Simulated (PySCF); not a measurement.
**Radiative rates from a computed spectrum**

C₅H₈O₂Si.
Numbering: `[CH3:1][C:2]#[C:3][CH2:4][C:5](=[O:6])[O:7][SiH3:8]` (hydrogens: H9, H10, H11 on C1; H12, H13 on C4; H14, H15, H16 on Si8)

Structure used (PBE0-D3(BJ)/def2-SVP), in Å, numbered top down from 1:
```xyz
16
C5H8O2Si angstrom
C      3.3259    0.7199    0.4310
C      2.1478   -0.1056    0.2243
C      1.1626   -0.7897    0.0568
C     -0.0112   -1.6206   -0.1615
C     -1.2880   -0.8670   -0.4741
O     -2.1058   -1.2443   -1.2744
O     -1.4556    0.2391    0.2477
Si    -2.8879    1.1466   -0.0380
H      3.9507    0.3238    1.2468
H      3.0434    1.7509    0.6956
H      3.9471    0.7641   -0.4771
H     -0.2221   -2.2210    0.7426
H      0.1448   -2.3365   -0.9821
H     -4.0852    0.3377    0.3117
H     -2.7426    2.2930    0.8962
H     -2.9281    1.6160   -1.4473
```

The calculation used TDDFT CAM-B3LYP/def2-SVPD, vertical, gas phase, core orbitals frozen in the response (PySCF 2.14.0, density-fitted response routines).

A / s⁻¹ = 0.6670 f (ν̃ / cm⁻¹)² and τ = 1/A in vacuum; |μ| follows from f = (2/3) ΔE |μ|² (atomic units, 1 au = 2.5417 D); ∫σ dE = 109.76 f Mb·eV.

Only emission to the ground state at the vertical energy is counted.

Energies and rates of the computed singlets with f of 0.002 or more:

| state | E (eV) | A (s⁻¹) |
| --- | --- | --- |
| S1 | 5.78 | 3.96×10⁶ |
| S3 | 6.68 | 1.03×10⁷ |
| S5 | 6.93 | 1.49×10⁷ |
| S6 | 6.97 | 6.92×10⁶ |
| S7 | 7.18 | 1.37×10⁷ |
| S8 | 7.30 | 1.56×10⁷ |
| S9 | 7.58 | 4.15×10⁷ |
| S10 | 7.83 | 9.80×10⁶ |

Go back from the rates to the oscillator strengths and transition dipoles.

f = A / (0.6670 ν̃²), and |μ| follows from f:

| state | f | \|μ\| (D) | τ | main configurations (H = HOMO, L = LUMO) |
| --- | --- | --- | --- | --- |
| S1 | 0.0027 | 0.35 | 250 ns | H-2→L+1 (31%), H→L+1 (23%), H-2→L (16%) |
| S3 | 0.0053 | 0.46 | 97 ns | H→L+5 (31%), H-1→L (12%), H-1→L+5 (10%) |
| S5 | 0.0072 | 0.52 | 67 ns | H→L (32%), H→L+3 (12%), H→L+6 (10%) |
| S6 | 0.0033 | 0.35 | 140 ns | H-1→L (35%), H-1→L+3 (15%), H-1→L+6 (15%) |
| S7 | 0.0061 | 0.47 | 73 ns | H-1→L+1 (45%), H-1→L+2 (11%), H→L+1 (8%) |
| S8 | 0.0067 | 0.49 | 64 ns | H→L+1 (32%), H-2→L+1 (17%), H-2→L (12%) |
| S9 | 0.017 | 0.76 | 24 ns | H→L+3 (39%), H-2→L (14%), H→L+2 (11%) |
| S10 | 0.0037 | 0.35 | 100 ns | H-1→L+3 (44%), H-1→L (12%), H-1→L+1 (10%) |

Which computed singlets stay under f = 0.002?

S2 (6.39 eV, f 0.0006) and S4 (6.71 eV, f 0.0009).

By what factor does the largest A in the list exceed the smallest?

S9 has 10 times the rate of S1.

What is the integrated cross-section of all computed states together?

Σf = 0.053 over S1 to S10, so 109.76 × Σf ≈ 5.83 Mb·eV.

The vertical ionisation energy (ΔSCF) is 9.62 eV, 1.79 eV above S10.

Hardware: one thread, Arm Neoverse V2 (aarch64), shared host. Cost: 3.4 min, 1.3 GiB resident at most.

One conformer stands for the species.
